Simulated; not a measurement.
Calculated with an electronic-structure code (gas phase, PBE0-D4/def2-TZVP geometries, no zero-point term in ΔE). CCSD(T)/CBS is the MP2 limit (def2-TZVPP, def2-QZVPP) plus CCSD(T) − MP2 in def2-TZVPP, frozen cores. Functionals use def2-TZVPP. HSE06 is defined as in plane-wave codes. Scalar relativity is left out up to krypton. Each species was taken in one conformer, which may not be the lowest.

`C[CH](C)[Zn][NH2]` + `C=C1N[SiH2]1` → `C=C1[SiH2]N1C` + `C[CH2][Zn][NH2]`  (substitution at a C–C bond)

| level | ΔE (kcal/mol) |
| --- | --- |
| B97M-V | 1.5 |
| HSE06-D4 | 0.9 |
| CAM-B3LYP-D4 | 0.3 |
| BLYP | 0.2 |
| PBE0 | 0.9 |
| MP2/def2-TZVPP | 1.5 |
| SCS-MP2/def2-TZVPP | 1.2 |
| HF/CBS(def2) | -0.5 |

Q: What does CCSD(T)/CBS give? (Best estimate.)

A: The calculation gave: +1.9 kcal/mol. The listed levels differ from it by -0.4, -1.0, -1.6, -1.7, -1.0, -0.4, -0.7, -2.4 kcal/mol.

Largest T1 diagnostic among the species: 0.014.

Leaving LDA and LC-ωPBE aside and taking each functional with its dispersion term where it has one, the values, not all of them listed here, spread over 1.4 kcal/mol, from BHLYP-D4 to ωB97M-V. At CCSD(T), def2-SVP lies −0.8 kcal/mol from the extrapolated value and def2-TZVPP −0.1 kcal/mol. In def2-TZVPP, CCSD(T) changes the Hartree–Fock value by +2.2 kcal/mol (the triples alone add +0.2 kcal/mol) and MP2 by +2.0 kcal/mol.

CCSD(T)/CBS has its own doubt, a few kJ/mol, so smaller differences from it don't rank the levels.

Wall-clock times of runs on species here (9 to 14 atoms): LC-wPBE/def2-TZVPP single point (4 runs), 2.1 to 4.3 s each; CAM-B3LYP-D4/def2-TZVPP single point (4 runs), 2.8 to 6.5 s each; wB97M-V/def2-TZVPP single point (4 runs), 7.5 to 21 s each; PBE0-D4/def2-TZVP vibrational analysis (4 runs), 2 to 5.1 min each. They ran on 2 to 4 threads of Arm Neoverse V1 (where recorded). Some hosts were shared, and the program was a development build.
